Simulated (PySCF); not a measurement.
Someone meant to run DF-HF/def2-SV(P) in PySCF on Cl4SW, triplet, geometry from GFN2-xTB (such geometries of metal compounds can be far from the true shape) (the multiplicity is a formal guess) (core potentials on W).

Input for PySCF:
```python
from pyscf import gto, scf

mol = gto.M(
    atom='''
W     0.000372   -0.000160    0.000395
S     1.597695   -0.688987    1.694562
Cl   -1.520087    0.655519   -1.612248
Cl    0.335022    2.121083    0.557249
Cl    1.258392   -0.948693   -1.561470
Cl   -1.578661   -1.178752    1.019869
''',
    basis='def2-sv(p)',
    ecp={'W': 'def2-sv(p)'},
    charge=1,
    spin=2,
    verbose=4,
)

mf = scf.UHF(mol)
mf = mf.density_fit(auxbasis='def2-universal-jkfit')
mf.kernel()
mf.analyze()
```

The log (banner, timings and long lists left out):

```
Traceback (most recent call last):
  File "input.py", line 3, in <module>
  File "site-packages/pyscf/gto/mole.py", line 119, in M
  File "site-packages/pyscf/gto/mole.py", line 2604, in build
  File "site-packages/pyscf/gto/mole.py", line 2392, in nelec
RuntimeError: Electron number 97 and spin 2 are not consistent
Note mol.spin = 2S = Nalpha - Nbeta, not 2S+1
```

Diagnose this run.

The charge was typed as 1. The program stops before any SCF cycle: `RuntimeError: Electron number 97 and spin 2 are not consistent`. Mend: charge=0.
```diff
     ecp={'W': 'def2-sv(p)'},
-    charge=1,
+    charge=0,
     spin=2,
```
The mended run converges to -2301.28659 Eh.
